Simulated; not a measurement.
Four-centre ligand exchange

Start structure (AlSiN2H9, singlet), relaxed at PBE0-D4/def2-TZVP:

Al1  (1.069, 0.459, 0.817)
H2  (2.151, -0.564, 1.343)
N3  (1.498, 1.678, -0.394)
N4  (-0.561, 0.474, 1.526)
H5  (0.377, -1.314, -0.739)
Si6  (-1.079, -1.429, -1.048)
H7  (2.404, 1.740, -0.827)
H8  (0.886, 2.381, -0.772)
H9  (-0.842, -0.121, 2.288)
H10  (-1.281, 1.153, 1.337)
H11  (-1.642, -0.090, -1.339)
H12  (-1.197, -2.278, -2.266)
H13  (-1.784, -2.088, 0.075)
(Å)

The step: AlN₂H₅ ([NH2][AlH][NH2]) + SiH₄ → AlSiN₂H₇ ([NH2][Al]([NH2])[SiH3]) + H₂; bonds formed: Al1–Si6, H2–H5; bonds broken: Al1–H2, H5–Si6. Program: an electronic-structure code. Basis: def2-TZVPP and def2-QZVPP. Cores are frozen in the correlated methods. Extrapolation: Hartree–Fock as exp(−7.88 √X), correlation as X^−2.97. Energies below are by CCSD(T) at an estimated basis limit (MP2 extrapolated from triple and quadruple zeta, plus CCSD(T) − MP2 in triple zeta).

What are the electronic barrier and the energy of the step, from the start structure to the end structure? (To be estimated.)

By the calculation: Barrier 43.15 kcal/mol; step energy 4.38 kcal/mol (uphill); reverse barrier, their difference, 38.77 kcal/mol. Barrier and step energy count from the start structure, the reverse barrier from the end structure.

The saddle point: One imaginary mode of 1155i cm⁻¹.
```csv
pair,start (Å),saddle (Å),end (Å)
Al1–Si6,3.41,2.67,2.44
H2–H5,2.84,1.10,0.75
Al1–H2,1.58,1.73,3.30
H5–Si6,1.49,1.92,3.83
```

Zero-point energy (harmonic, PBE0-D4): ZPE is 56.92 kcal/mol at the start and 55.37 kcal/mol at the saddle, so the barrier goes from 43.15 to 41.60 kcal/mol.

No T1 diagnostic of these runs exceeds 0.013.

Labels in which every atom is bracketed show which atoms are joined, not bond orders.

For scale, one of the runs: CCSD(T)/def2-TZVPP, 272 basis functions, launched by `dft run in.yaml --threads 4 --pin off --events-out ev --progress --plain --max-ram 9574MiB`. Hardware: 4 CPU threads of an AMD EPYC, shared host. Wall time 4.9 min; peak host memory 6.8 GiB.
